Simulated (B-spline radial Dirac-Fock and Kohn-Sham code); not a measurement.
X-ray emission lines of Fr²⁸⁺

System: francium as Fr²⁸⁺, 1s2 2s2 2p6 3s2 3p6 3d10 4s2 4p6 4d10 4f13.

Method: Dirac-Fock (average of configuration) total-energy differences with a finite nucleus, the Breit interaction including its frequency dependence, and self-energy and vacuum-polarisation corrections. Computed with a radial finite-basis atomic code. A line energy is the difference of two single-hole energies; the list is a selection of electric-dipole transitions between resolved j subshells. No correlation.

```csv
line,energy (keV),wavelength (Å)
K-N3,100.365,0.12353
K-N2,100.191,0.12375
K-M3,97.502,0.12716
K-M2,96.840,0.12803
K-L3,86.116,0.14397
K-L2,83.238,0.14895
L1-N3,17.863,0.69407
L1-N2,17.689,0.70090
L2-N4,17.365,0.71401
L2-N1,16.806,0.73773
L1-M3,15.001,0.82652
L2-M4,14.791,0.83822
L3-N5,14.520,0.85391
L3-N4,14.487,0.85585
L1-M2,14.339,0.86466
L3-N1,13.928,0.89017
L2-M1,13.272,0.93416
L3-M5,12.049,1.0290
L3-M4,11.913,1.0407
L3-M1,10.394,1.1928
```
